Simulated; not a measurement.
The numbers below are computed, except where a source is named.
Sb II, configuration [Kr] 4d10 5s2 5p2 (the NIST ground configuration). Level of theory: Dirac Kohn-Sham, PBE, spin-unpolarised, spherical densities, point nucleus; open shells fill j = l - 1/2 first (a radial shooting solver on a logarithmic mesh with Libxc functionals).

Radial electron density D(r) = 4 pi r^2 rho(r):

r (bohr),D(r) (e/bohr)
0.004198,17.60
0.005599,26.04
0.007467,36.76
0.00996,48.77
0.01328,59.71
0.01786,66.25
0.02382,65.56
0.03177,60.09
0.04237,58.17
0.05652,67.36
0.07538,81.58
0.1013,81.85
0.1352,65.67
0.1803,59.65
0.2405,69.40
0.3207,60.06
0.4277,31.47
0.5705,21.78
0.767,25.08
1.023,17.81
1.364,8.096
1.82,3.790
2.427,2.084
3.237,0.8577
4.353,0.1929
5.805,0.02215
7.743,0.0009803

D(r) has 4 maxima, at r = 0.0200, 0.0878, 0.256, 0.749 bohr, and minima at 0.0391, 0.168, 0.548 bohr, inside which lie 2.02, 11.17, 28.97 electrons.

Time and hardware: the run behind this took 0.18 s on one thread (processor not recorded).
